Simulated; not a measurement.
Cost and result for the atomization energy of C3H4BrF (`FC1(Br)CC1`) (9 atoms, 9 bonds).

```xyz
9

F    -1.6174    0.7604   -0.6366
C    -0.6227   -0.1258   -0.4155
Br   -0.9747   -1.7850   -1.2969
C     0.0297   -0.1064    0.9083
C     0.7545    0.3980   -0.3308
H    -0.3375    0.6345    1.6079
H     0.3452   -1.0455    1.3421
H     1.5601   -0.2000   -0.7346
H     0.8627    1.4698   -0.4439
```

The species carries charge 0 and has multiplicity 1. Correlated methods include outer-core shells of Br, which these sets cover unevenly. Scalar relativity is left out up to krypton. The structure was optimised at the PBE0-D4/def2-TZVP level. Program: an electronic-structure code. All runs use 4 threads of an AMD EPYC 9R45 on a shared host. Times are those of one run each, without the atoms' runs, and a repeat can differ threefold. Electronic energies, without spin–orbit coupling; frozen cores. CCSD(T)/CBS adds CCSD(T) − MP2 in def2-TZVPP to the MP2 limit, and its time is that of the two runs behind it. T1 = 0.009. With those shells the extrapolation isn't a true limit. B3LYP takes the VWN-RPA correlation (the form of Gaussian; ORCA's B3LYP/G).

CCSD(T)/CBS is a level of theory with its own doubt, some kJ/mol a heavy atom from the limit and from the frozen cores, so smaller differences don't rank the functionals.

```json
{"level": "LDA (SPW92)/def2-TZVPP", "functions": "228", "wall time": "0.45 s"}
{"level": "PBE-D4/def2-TZVPP (with forces)", "functions": "228", "wall time": "0.8 s"}
{"level": "BHLYP-D4/def2-TZVPP", "functions": "228", "wall time": "1.1 s"}
{"level": "B3LYP-D4/def2-TZVPP (with forces)", "functions": "228", "wall time": "1.5 s"}
{"level": "B2PLYP/def2-TZVPP", "functions": "228", "wall time": "1.8 s"}
{"level": "PBE-QIDH/def2-TZVPP", "functions": "228", "wall time": "1.8 s"}
{"level": "ωB97X-V/def2-TZVPP", "functions": "228", "wall time": "2.4 s"}
{"level": "B97M-V/def2-TZVPP", "functions": "228", "wall time": "2.5 s"}
{"level": "CCSD(T)/def2-SVP", "functions": "108", "wall time": "2.5 s"}
{"level": "ωB97M-V/def2-TZVPP (with forces)", "functions": "228", "wall time": "3.3 s"}
{"level": "MP2/def2-QZVPP", "functions": "437", "wall time": "7.5 s"}
{"level": "CCSD(T)/def2-TZVPP", "functions": "228", "wall time": "46 s"}
{"level": "CCSD(T)/CBS(def2)", "functions": "–", "wall time": "53 s"}
```

Problem. What atomization energy does each give, and how far from CCSD(T)/CBS? (Estimate.)

Solution. The calculation gave: 
```
                            level  atomization (kcal/mol)  difference from CCSD(T)/CBS  per bond
           LDA (SPW92)/def2-TZVPP                   972.4                        146.1      16.2
  PBE-D4/def2-TZVPP (with forces)                   858.0                         31.7       3.5
              BHLYP-D4/def2-TZVPP                   794.5                        -31.8      -3.5
B3LYP-D4/def2-TZVPP (with forces)                   823.8                         -2.5      -0.3
                B2PLYP/def2-TZVPP                   817.1                         -9.2      -1.0
              PBE-QIDH/def2-TZVPP                   829.3                          3.0       0.3
               ωB97X-V/def2-TZVPP                   829.9                          3.6       0.4
                B97M-V/def2-TZVPP                   829.2                          2.9       0.3
                 CCSD(T)/def2-SVP                   788.4                        -37.9      -4.2
 ωB97M-V/def2-TZVPP (with forces)                   829.3                          3.0       0.3
                   MP2/def2-QZVPP                   840.4                         14.1       1.6
               CCSD(T)/def2-TZVPP                   805.0                        -21.3      -2.4
                CCSD(T)/CBS(def2)                   826.3                          0.0       0.0
```

The D4 term adds +7.0 kcal/mol with B3LYP and +3.6 kcal/mol with PBE0; it sums over pairs of atoms, weighted by their polarisabilities, and B3LYP, whose exchange is more repulsive, gets the larger term. From PBE to PBE0 (25 % exact exchange), in def2-TZVPP and without D4, the atomization energy moves by −18.5 kcal/mol: exact exchange takes away binding that semilocal exchange gives to molecules. Leaving LDA and LC-ωPBE aside and taking each functional with its dispersion term where it has one, the values spread over 63.6 kcal/mol, from BHLYP-D4 to PBE-D4. LDA lies +118.7 kcal/mol from PBE without D4, its usual overbinding.
